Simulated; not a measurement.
The numbers below are computed, except where a source is named.
Species: Mg2+. Configuration: [He] 2s1 2p6 3d1 (not the ground configuration).

Code: a radial shooting solver on a logarithmic mesh with Libxc functionals. Model: Dirac Kohn-Sham, PBEsol, spin-unpolarised, spherical densities, finite nucleus; open shells are shared between the two j in proportion to 2j + 1; Fermi nuclear charge, rms radius 3.057 fm.

Energy parts (hartree):
total: -195.33901
kinetic: 195.60868
electron-nucleus: -456.62707
Hartree: 80.33286
exchange-correlation: -14.65349

Orbitals (lengths in bohr, moments of r in powers of bohr):
| orbital | occ. | eigenvalue (hartree) | <r> | <1/r> | <r^4> |
|---|---|---|---|---|---|
| 1s1/2 | 2 | -47.87765 | 0.1307 | 11.62 | 0.001377 |
| 2s1/2 | 1 | -4.35880 | 0.6748 | 2.166 | 0.5471 |
| 2p1/2 | 2 | -3.16059 | 0.6452 | 2.053 | 0.6112 |
| 2p3/2 | 4 | -3.14890 | 0.6471 | 2.045 | 0.6176 |
| 3d3/2 | 0.4 | -0.40738 | 3.295 | 0.3643 | 266.6 |
| 3d5/2 | 0.6 | -0.40735 | 3.296 | 0.3642 | 266.7 |

The highest occupied level is 3d5/2 at -11.085 eV. The density falls to 0.001 e/bohr^3 at r = 4.09 bohr.

Timing: the calculation behind this took 0.09 s of wall time on one thread of Arm Neoverse N1. The host was shared with other jobs.
